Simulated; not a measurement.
Task: The mean radii <r> (bohr) of the occupied orbitals of an atom or ion are listed with their occupations. Calculated with a radial shooting solver on a logarithmic mesh with Libxc functionals: scalar-relativistic Kohn-Sham, r2SCAN, spin-polarised, spherical densities, finite nucleus; meta-GGA in the generalised Kohn-Sham scheme; Fermi nuclear charge, rms radius of each element as measured or else 0.836 A^(1/3) + 0.57 fm.

| orbital | occ. | <r> |
|---|---|---|
| 1s down | 1 | 0.01280 |
| 1s up | 1 | 0.01280 |
| 2s down | 1 | 0.05370 |
| 2s up | 1 | 0.05370 |
| 2p up | 3 | 0.05065 |
| 2p down | 3 | 0.05065 |
| 3s up | 1 | 0.1386 |
| 3s down | 1 | 0.1386 |
| 3p up | 3 | 0.1438 |
| 3p down | 3 | 0.1438 |
| 3d up | 5 | 0.1312 |
| 3d down | 5 | 0.1312 |
| 4s up | 1 | 0.2987 |
| 4s down | 1 | 0.2988 |
| 4p up | 3 | 0.3233 |
| 4p down | 3 | 0.3234 |
| 4d up | 5 | 0.3349 |
| 4d down | 5 | 0.3349 |
| 4f up | 7 | 0.3276 |
| 4f down | 7 | 0.3276 |
| 5s up | 1 | 0.6166 |
| 5s down | 1 | 0.6139 |
| 5p up | 3 | 0.6951 |
| 5p down | 3 | 0.6916 |
| 5d up | 5 | 0.8069 |
| 5d down | 5 | 0.8036 |
| 6s up | 1 | 1.341 |
| 6s down | 1 | 1.367 |
| 6p up | 3 | 1.653 |
| 6p down | 3 | 1.702 |
| 5f up | 7 | 1.195 |
| 7s up | 1 | 3.458 |
| 7s down | 1 | 3.614 |

Name the element and its charge. Open shells, if any, are filled with parallel spins first.

Result: Z = 96, curium, charge +1: Cm+ in [Rn] 5f7 7s2. The 1s radius gives Z: for a bare nucleus <r> = (2 gamma + 1)/(2Z) with gamma = sqrt(1 - (Z/c)^2), 0.01264 bohr for Z = 96, and screening makes it slightly larger (0.01280 here). The occupations add up to 95, and the charge is Z minus that.

The calculation behind this took 0.49 s of wall time on one thread (processor not recorded).
